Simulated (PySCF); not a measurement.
C3H8OSi. Atoms are numbered in the order given.

```xyz
13

O     -0.5523     1.6667     0.2139
C     -1.0486     0.4437     0.6680
C     -1.4476    -0.6047    -0.3250
C     -0.1407    -0.7291     0.4508
Si     1.5019    -0.4537    -0.4131
H     -1.2921     2.1774    -0.1412
H     -1.6007     0.4890     1.6195
H     -2.2682    -1.2845    -0.0741
H     -1.3794    -0.3346    -1.3847
H     -0.1330    -1.4788     1.2520
H      2.1640    -1.7803    -0.6186
H      1.3045     0.1777    -1.7506
H      2.4185     0.3939     0.4065
```
Charge 0, spin multiplicity 1.

Geometry: r2SCAN-D4/def2-SVP. The structure was generated by enumeration; whether it is a known compound was not checked. One conformer was computed; it need not be the lowest.

Method: PBE/def2-TZVP (PySCF).

ESP charges are fitted to the potential on shells at 1.4 to 2.0 van der Waals radii. Atomic charges (e):

| atom | Mulliken | Löwdin | meta-Löwdin | ESP fit | IAO |
|---|---|---|---|---|---|
| O1 | -0.40 | 0.03 | -0.50 | -0.52 | ___ |
| C2 | 0.01 | -0.36 | 0.09 | 0.05 | 0.07 |
| C3 | -0.25 | -0.23 | -0.26 | -0.47 | -0.31 |
| C4 | -0.15 | -0.33 | -0.34 | 0.01 | ___ |
| Si5 | 0.14 | 0.25 | 0.44 | 0.07 | 0.57 |
| H6 | 0.30 | 0.18 | 0.34 | 0.40 | 0.36 |
| H7 | 0.09 | 0.13 | 0.10 | 0.09 | ___ |
| H8 | 0.11 | 0.13 | 0.12 | 0.17 | ___ |
| H9 | 0.12 | 0.14 | 0.12 | 0.19 | ___ |
| H10 | 0.12 | 0.15 | 0.13 | 0.09 | ___ |
| H11 | -0.04 | -0.03 | -0.09 | -0.06 | -0.12 |
| H12 | -0.03 | -0.03 | -0.08 | -0.02 | -0.11 |
| H13 | -0.03 | -0.03 | -0.08 | -0.02 | -0.11 |

**Question.** Some entries are withheld; supply them. (Estimate from the structure and the level; the computed values follow.)

**Answer.** 
- O1, IAO: -0.52
- C4, IAO: -0.43
- H7, IAO: 0.13
- H8, IAO: 0.15
- H9, IAO: 0.15
- H10, IAO: 0.16

**Question.** Give the Mayer and Wiberg (Löwdin basis) orders of the bonds. (Estimate from the structure and the level; the computed values follow.)

**Answer.** 
| bond | Mayer | Wiberg |
|---|---|---|
| O1–C2 | 1.16 | 1.60 |
| C2–C3 | 0.97 | 1.26 |
| C2–C4 | 0.90 | 1.22 |
| C3–C4 | 0.96 | 1.22 |
| C4–Si5 | 1.00 | 1.13 |
| O1–H6 | 0.89 | 1.01 |
| C2–H7 | 0.96 | 0.84 |
| C3–H8 | 0.93 | 0.87 |
| C3–H9 | 0.95 | 0.86 |
| C4–H10 | 0.92 | 0.82 |
| Si5–H11 | 0.95 | 0.95 |
| Si5–H12 | 0.94 | 0.95 |
| Si5–H13 | 0.95 | 0.95 |
